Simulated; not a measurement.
Reactions of C3H5FGe, SMILES `[CH3][GeH2][C]#CF`.

Calculated with an electronic-structure code (gas phase, PBE0-D4/def2-TZVP geometries, no zero-point term in ΔE). CCSD(T)/CBS is the MP2 limit (def2-TZVPP, def2-QZVPP) plus CCSD(T) − MP2 in def2-TZVPP, frozen cores. This one scheme is used for every species. Functionals use def2-TZVPP. Elements past krypton have def2 core potentials. For Ge, Se, Te outer-core shells are correlated without core-valence functions, which leaves a few kJ/mol of doubt a bond. Scalar relativity is left out up to krypton. One conformer a species, not always the lowest.

```json
{"reaction": "`[CH3][GeH2][C]#CF` + `[SiH3][S][GeH3]` → `FC#[C][GeH2][SiH3]` + `C[S][GeH3]`", "CCSD(T)/CBS(def2) (eV)": "0.97"}
{"reaction": "`[CH3][GeH2][C]#CF` + HCl → `[CH3][GeH2][Cl]` + `C#CF`", "CCSD(T)/CBS(def2) (eV)": "-0.53"}
{"reaction": "`[CH3][GeH2][C]#CF` + `CC[BH][AlH2]` → `[CH3][GeH2][BH][AlH2]` + `CCC#CF`", "CCSD(T)/CBS(def2) (eV)": "?"}
{"reaction": "`[CH3][GeH2][C]#CF` + H–F → `[CH3][GeH2][F]` + `C#CF`", "CCSD(T)/CBS(def2) (eV)": "-0.34"}
{"reaction": "`[CH3][GeH2][C]#CF` + `OB(O)[TeH]` → `[CH3][GeH2][B](O)O` + `FC#C[TeH]`", "CCSD(T)/CBS(def2) (eV)": "1.08"}
{"reaction": "`[CH3][GeH2][C]#CF` + H₂Se → `FC#C[SeH]` + `[CH3][GeH3]`", "CCSD(T)/CBS(def2) (eV)": "?"}
{"reaction": "`[CH3][GeH2][C]#CF` + `O[SiH2]S[SiH2]Cl` → `CO[SiH2]S[SiH2]Cl` + `FC#[C][GeH3]`", "CCSD(T)/CBS(def2) (eV)": "?"}
{"reaction": "`[CH3][GeH2][C]#CF` + `CNCO` → `CNCOC` + `FC#[C][GeH3]`", "CCSD(T)/CBS(def2) (eV)": "0.77"}
{"reaction": "`[CH3][GeH2][C]#CF` + `[SiH3][GeH3]` → `FC#[C][GeH2][SiH3]` + `[CH3][GeH3]`", "CCSD(T)/CBS(def2) (eV)": "0.05"}
{"reaction": "`[CH3][GeH2][C]#CF` + `OC=S` → `[CH3][GeH2][O]C=S` + `C#CF`", "CCSD(T)/CBS(def2) (eV)": "-0.13"}
```

Q: Fill in the missing values. (Estimate.)

A: Computed: `[CH3][GeH2][C]#CF` + `CC[BH][AlH2]` → `[CH3][GeH2][BH][AlH2]` + `CCC#CF`: +0.47 eV; `[CH3][GeH2][C]#CF` + H₂Se → `FC#C[SeH]` + `[CH3][GeH3]`: +0.78 eV; `[CH3][GeH2][C]#CF` + `O[SiH2]S[SiH2]Cl` → `CO[SiH2]S[SiH2]Cl` + `FC#[C][GeH3]`: +0.99 eV.

Largest T1 diagnostic: 0.018, for `OC=S`.

Wall-clock times of runs on species here (2 to 14 atoms): PBE0-D4/def2-TZVPP single point (26 runs), 0.15 to 6.5 s each on 2 to 4 threads, plus one NVIDIA H100 GPU for one of the runs; PBE0-D4/def2-TZVP vibrational analysis (22 runs), 1.2 s to 9.3 min each on 2 to 4 threads. They ran on various AMD EPYC, Arm Neoverse and Intel Xeon processors (where recorded). Some hosts and some GPUs were shared, so the times are rough. The program was a development build.
